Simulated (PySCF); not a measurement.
The aim was a calculation of C$_{2}$H$_{3}$O (SMILES [CH2-]C=O), charge -1, singlet, geometry from GFN2-xTB with CCSD/3-21G in PySCF.

Input for PySCF:
```python
from pyscf import gto, scf, cc

mol = gto.M(
    atom='''
O     1.14119970    0.27275617   -0.37828883
C     0.01399973    0.30902939    0.19007090
H    -0.19132679    1.20747699    0.86167798
C    -1.01879722   -0.56413534    0.13347947
Hh    -1.93523585   -0.39299447    0.68579554
H    -0.97425000   -1.46589618   -0.46246509
''',
    basis='3-21g',
    charge=-1,
    verbose=4,
)

mf = scf.RHF(mol)
mf.kernel()

mycc = cc.CCSD(mf)
mycc.kernel()
print('E(CCSD) = %.10f' % mycc.e_tot)
```

Output, abridged:

```
Traceback (most recent call last):
  File "input.py", line 3, in <module>
  File "site-packages/pyscf/gto/mole.py", line 119, in M
  File "site-packages/pyscf/gto/mole.py", line 2558, in build
  File "site-packages/pyscf/gto/mole.py", line 394, in format_atom
  File "site-packages/pyscf/gto/mole.py", line 394, in <listcomp>
  File "site-packages/pyscf/gto/mole.py", line 373, in str2atm
  File "site-packages/pyscf/data/elements.py", line 1218, in _atom_symbol
RuntimeError: Unsupported atom symbol HH
```

Find the mistake and give the fix.

The element symbol of atom 5 was typed as Hh. The program stops before any SCF cycle: `RuntimeError: Unsupported atom symbol HH`. Mend: type H.
```diff
-Hh    -1.93523585   -0.39299447    0.68579554
+H    -1.93523585   -0.39299447    0.68579554
```
The mended run converges to -151.74060 Eh.
